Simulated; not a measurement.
Program: an electronic-structure code. Geometries: PBE0-D4/def2-TZVP. ΔE: electronic, gas phase. CCSD(T)/CBS is the MP2 limit (def2-TZVPP, def2-QZVPP) plus CCSD(T) − MP2 in def2-TZVPP, frozen cores. DFT in def2-TZVPP. B3LYP here is the variant with VWN-RPA as its local correlation; programs differ in this. HSE06 is defined as in plane-wave codes. def2 core potentials past Kr. For Ge, In outer-core shells are correlated without core-valence functions, which leaves a few kJ/mol of doubt a bond. Scalar relativity is left out up to krypton. One conformer a species, not always the lowest.

Consider the redistribution: `N#[C][Ge]([F])([F])[F]` + `C[O][In]([Cl])[Cl]` → `C[O][Ge]([F])([F])[F]` + `N#[C][In]([Cl])[Cl]`.

`N#[C][Ge]([F])([F])[F]`:

Cartesian coordinates in Å:
```
N 0.377 -2.465 0.327
C 0.205 -1.338 0.177
Ge -0.079 0.515 -0.068
F 0.615 1.394 1.204
F -1.738 0.860 -0.117
F 0.620 1.034 -1.523
```

`C[O][In]([Cl])[Cl]`:

Z-matrix (Å, degrees):
```
C
O 1 1.412
H 1 1.096 2 113.7
H 1 1.094 2 108.3 3 -119.9
H 1 1.096 2 110.6 3 121.6
In 2 1.957 1 121.9 3 -22.1
Cl 6 2.291 2 120.4 1 -176.3
Cl 6 2.308 2 118.2 1 4.9
```

`C[O][Ge]([F])([F])[F]`:

Z-matrix (Å, degrees):
```
C
O 1 1.425
H 1 1.093 2 111.4
H 1 1.093 2 111.4 3 -122.6
H 1 1.090 2 106.6 3 118.7
Ge 2 1.724 1 120.5 3 61.8
F 6 1.696 2 108.7 1 179.4
F 6 1.705 2 112.6 1 -60.6
F 6 1.705 2 112.5 1 59.3
```

`N#[C][In]([Cl])[Cl]`:

Cartesian coordinates in Å:
```
N -2.057 0.627 1.537
C -1.160 0.356 0.866
In 0.466 -0.142 -0.349
Cl 0.368 -1.951 -1.746
Cl 2.382 1.109 -0.309
```

```
             level  ΔE (kcal/mol)  difference from CCSD(T)/CBS
       LDA (SPW92)          -10.7                          1.5
            PBE-D4           -9.9                          2.3
        r2SCANh-D4          -12.6                         -0.4
        r2SCAN0-D4          -13.8                         -1.6
          HSE06-D4          -12.5                         -0.3
           ωB97X-V          -13.4                         -1.2
            revPBE           -9.8                          2.4
              BLYP           -9.7                          2.5
            r2SCAN          -11.8                          0.4
             B3LYP          -11.9                          0.3
           r2SCAN0          -13.8                         -1.6
     HF/def2-QZVPP          -17.4                         -5.2
    MP2/def2-QZVPP          -12.5                         -0.3
SCS-MP2/def2-QZVPP          -12.7                         -0.5
      HF/CBS(def2)          -17.4                         -5.2
     MP2/CBS(def2)          -11.9                          0.3
       CCSD(T)/CBS          -12.2                            0
```

Largest T1 diagnostic among the species: 0.015.

From BLYP to BHLYP (50 % exact exchange), in def2-TZVPP and without D4, ΔE moves by −4.8 kcal/mol. In def2-TZVPP, CCSD(T) changes the Hartree–Fock value by +3.9 kcal/mol (the triples alone add +0.7 kcal/mol) and MP2 changes it by +4.2 kcal/mol. Leaving LDA and LC-ωPBE aside and taking each functional with its dispersion term where it has one, the values, not all of them listed here, spread over 4.7 kcal/mol, from BHLYP-D4 to BLYP-D4. LDA lies −0.7 kcal/mol from PBE without D4.

CCSD(T)/CBS has its own doubt, a few kJ/mol and more with outer-core shells, so smaller differences from it don't rank the levels.

Wall-clock times of runs on species here (5 to 9 atoms): BLYP-D4/def2-TZVPP single point (4 runs), 1.1 to 12 s each on 2 to 4 threads; PBE-D4/def2-TZVPP single point (4 runs), 1.5 to 17 s each on 2 to 4 threads; HSE06-D4/def2-TZVPP single point, 7 s on 2 threads; r2SCANh-D4/def2-TZVPP single point (4 runs), 3.1 to 16 s each on 2 to 4 threads; PBE0-D4/def2-TZVP relaxation (4 runs), 14 s to 2.1 min each on 2 to 4 threads, plus one NVIDIA H100 GPU for one of the runs; PBE0-D4/def2-TZVP vibrational analysis (3 runs), 44 s to 2.4 min each on 2 to 4 threads. They ran on Arm Neoverse V1 or Arm Neoverse V2 (where recorded). Some hosts and some GPUs were shared, and the program was a development build.
